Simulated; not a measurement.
System: CH$_{4}$Sn, charge 0, singlet. As in other simple stannylenes, the singlet is the ground state. CH4Sn (SMILES [CH3][SnH]).
B3LYP-D3(BJ)/def2-TZVP minimum from the program:
```
C
H 1 1.0888
H 1 1.0931 2 109.42
H 1 1.0931 2 109.42 3 -117.15
Sn 1 2.2098 2 112.13 4 -121.43
H 5 1.7874 1 92.03 2 180.00
```

Total energies in def2-TZVPP, 12 correlated electrons, 10 frozen orbitals. Radicals and triplets start from unrestricted determinants; spin-orbit coupling is neglected. Cores are frozen in correlated methods (noble-gas shells, and filled d and f shells in the p block). Past Kr the def2 sets carry scalar-relativistic core potentials. Spin-orbit terms, left out, reach several kcal/mol for Br and I, and more for heavier atoms. The restricted determinant of CH4Sn ([CH3][SnH], singlet) is unstable towards broken spin symmetry in at least one set run.

```
method    program  energy (Eh)  minus CCSDT(Q) (mEh)
--------  -------  -----------  --------------------
HF        unnamed   -253.53129                315.95
MP2       unnamed   -253.80303                 44.22
CCSD      unnamed   -253.83516                 12.09
CCSD(T)   unnamed   -253.84595                  1.29
CCSDT(Q)  unnamed   -253.84724                  0.00
```

Rough core times of the program's runs on a shared machine: CCSD(T) under 20 s, CCSDT(Q) 20 min.
